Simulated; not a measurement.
`FCc1ccccc1`. Total charge 0; spin multiplicity 1. The geometry is a stationary point of PBE0-D4/def2-TZVP. It is one conformer, not always the lowest.

```xyz
15

F    -0.726   -1.014   -2.732
C    -0.359    0.186   -2.162
C    -0.117    0.052   -0.689
C     0.242    1.179    0.043
C     0.475    1.087    1.405
C     0.350   -0.136    2.050
C    -0.008   -1.260    1.324
C    -0.241   -1.169   -0.042
H     0.547    0.532   -2.673
H    -1.161    0.906   -2.358
H     0.340    2.139   -0.456
H     0.754    1.972    1.965
H     0.532   -0.210    3.116
H    -0.107   -2.218    1.821
H    -0.521   -2.046   -0.611
```

Q: What is the dipole moment at PBE/def2-TZVPP? (An estimate is asked.)

A: the program gave: 1.44 D, with components (0.39, 1.25, 0.61) D in this frame, pointing from negative to positive charge.

Q: And with r2SCAN, B3LYP, ωB97M-V? (An estimate is asked.)

A: Computed: r2SCAN 1.51 D, B3LYP 1.57 D, ωB97M-V 1.56 D.

Q: Give the Mulliken charges with PBE, ωB97M-V, B3LYP in def2-TZVPP. (An estimate is asked.)

A: The calculation gave: 
```
atom    PBE  ωB97M-V  B3LYP
  F1  -0.20    -0.23  -0.25
  C2   0.07     0.05   0.10
  C3   0.07     0.01   0.04
  C4  -0.18    -0.15  -0.18
  C5  -0.10    -0.11  -0.11
  C6  -0.12    -0.13  -0.14
  C7  -0.09    -0.10  -0.10
  C8  -0.16    -0.16  -0.17
  H9   0.08     0.11   0.09
 H10   0.08     0.11   0.09
 H11   0.10     0.11   0.12
 H12   0.11     0.12   0.13
 H13   0.11     0.12   0.13
 H14   0.11     0.12   0.13
 H15   0.12     0.13   0.14
```

B3LYP here is the variant with VWN-RPA as its local correlation; programs differ in this.

Wall-clock times of runs on this molecule (15 atoms): PBE0-D4/def2-TZVPP single point, 12 s; B97M-V/def2-TZVPP single point, 23 s; wB97M-V/def2-TZVPP single point, 37 s; PBE0-D4/def2-TZVP relaxation, 52 s; PBE0-D4/def2-TZVP vibrational analysis, 10 min. They ran on 4 threads of Arm Neoverse V1. The hosts were shared, so the times are rough. The program was a development build.
